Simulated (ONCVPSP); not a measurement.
Pseudopotential generation for Ac (Z = 89): ONCV, LDA (Perdew-Zunger), scalar-relativistic.

Input for ONCVPSP 4.0.1:

```
# ATOM AND REFERENCE CONFIGURATION
# atsym  z   nc   nv     iexc    psfile
  Ac 89.00   13    4        3      upf
#
#   n    l    f
    1    0    2.00
    2    0    2.00
    2    1    6.00
    3    0    2.00
    3    1    6.00
    3    2   10.00
    4    0    2.00
    4    1    6.00
    4    2   10.00
    4    3   14.00
    5    0    2.00
    5    1    6.00
    5    2   10.00
    6    0    2.00
    6    1    6.00
    6    2    1.00
    7    0    1.50
#
# PSEUDOPOTENTIAL AND OPTIMIZATION
# lmax
    3
#
#   l,   rc,      ep,       ncon, nbas, qcut
    0    2.10    0.00    4    8    5.90
    1    3.40    0.00    3    6    4.00
    2    2.95    0.00    4    8    3.60
    3    2.10    0.07    3    6    5.20
#
# LOCAL POTENTIAL
# lloc, lpopt,  rc(5),   dvloc0
    3    5    2.10    0.00
#
# VANDERBILT-KLEINMAN-BYLANDER PROJECTORs
# l, nproj, debl
    0    2    1.60
    1    2    0.70
    2    3    2.10
    3    0    3.60
#
# MODEL CORE CHARGE
# icmod, fcfact, rcfact
    1    0.70    0.00
#
# LOG DERIVATIVE ANALYSIS
# epsh1, epsh2, depsh
   -3.00    5.00    0.02
#
# OUTPUT GRID
# rlmax, drl
    6.00    0.01
#
# TEST CONFIGURATIONS
# ncnf
    4
# nvcnf
#   n    l    f
    4
    6    0    2.00
    6    1    6.00
    6    2    1.00
    7    0    2.00
#
    4
    6    0    2.00
    6    1    6.00
    6    2    1.00
    7    0    1.00
#
    4
    6    0    2.00
    6    1    6.00
    6    2    1.00
    7    0    0.00
#
    4
    6    0    2.00
    6    1    6.00
    6    2    2.00
    7    0    1.00
#
```

Command:

```bash
oncvpsp.x < Ac.dat > Ac.out
```

The program printed (shortened: citation, most of the input echo, consistency checks and plot data are left out):

```
ONCVPSP  (Optimized Norm-Conservinng Vanderbilt PSeudopotential)
scalar-relativistic version 4.0.1

#   n    l    f        energy (Ha)
    1    0    2.00    -3.9338996E+03
    2    0    2.00    -7.2635711E+02
    2    1    6.00    -6.0992490E+02
    3    0    2.00    -1.8119454E+02
    3    1    6.00    -1.4860811E+02
    3    2   10.00    -1.1891957E+02
    4    0    2.00    -4.5067220E+01
    4    1    6.00    -3.4412109E+01
    4    2   10.00    -2.3218612E+01
    4    3   14.00    -1.1167168E+01
    5    0    2.00    -9.7635974E+00
    5    1    6.00    -6.5381459E+00
    5    2   10.00    -3.0495455E+00
    6    0    2.00    -1.6029221E+00
    6    1    6.00    -8.4623560E-01
    6    2    1.00    -1.8040822E-01
    7    0    1.50    -2.3652174E-01

Reference configufation results
  iterations    22
  all-electron total energy (Ha)   -2.56907276D+04

Begin loop to  construct optimized pseudo wave functions
and semi-local pseudopoentials for all angular momenta

Calculating optimized projector #   1

 for l=   0

    Fraction of norm inside rc  0.844562
    Optimizing pswf for qcut=   5.90 a_B^-1,  ecut=  17.43 Ha
    Residual kinetic energy error=  2.06D-06 Ha
 ERROR pspot:  first pseudo wave function has node,          program will stop
 ERROR pspot: try changing psp parameters for this l
```

The run stopped because the optimised pseudo-wave of the first projector has a node, so the radial equation cannot be inverted for a potential.

The run took about 0.17 s on one core of a shared server CPU.
